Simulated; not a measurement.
Reactions of C₂H₉OPSi, SMILES `CCO[SiH2]P`.

Program: an electronic-structure code. Geometries: PBE0-D4/def2-TZVP. ΔE: electronic, gas phase. CCSD(T)/CBS is the MP2 limit (def2-TZVPP, def2-QZVPP) plus CCSD(T) − MP2 in def2-TZVPP, frozen cores. This one scheme is used for every species, atoms too. Open shells (•) are unrestricted, without spin–orbit coupling. Spin–orbit coupling would lower the free atoms: a little for C, O, Si. One conformer a species, not always the lowest.

Problem. Order these by ΔE at CCSD(T)/CBS, lowest first. (Estimate.)
A. `CCO[SiH2]P` → `COC[SiH2]P`
B. `CCO[SiH2]P` + H₂ → `[SiH3]P` + `CCO`
C. `CCO[SiH2]P` + `C[Si](F)(F)C#N` → `N#C[SiH2]P` + `CCO[Si](C)(F)F`
D. `CCO[SiH2]P` + `[F][AlH2]` → `[F][AlH][PH2]` + `CCO[SiH3]`
E. `CCO[SiH2]P` → 2 C• + 9 H• + O• + P• + Si•
F. `CCO[SiH2]P` + CH₃OH → `CO[SiH2]P` + `CCO`
G. `CCO[SiH2]P` + NH₃ → `N[SiH2]P` + `CCO`

Solution. C (-9.0 kcal/mol), D (-6.7 kcal/mol), F (+0.3 kcal/mol), G (+12.1 kcal/mol), B (+17.2 kcal/mol), A (+37.7 kcal/mol), E (+1175.8 kcal/mol).

Largest T1 diagnostic: 0.014, for `N#C[SiH2]P`.

Wall-clock times of runs on species here: PBE0-D4/def2-TZVP vibrational analysis (11 runs), 0.15 s to 2 min each. They ran on 2 to 4 threads of various AMD EPYC, Arm Neoverse and Intel Xeon processors (where recorded). Some shared hosts; development build.
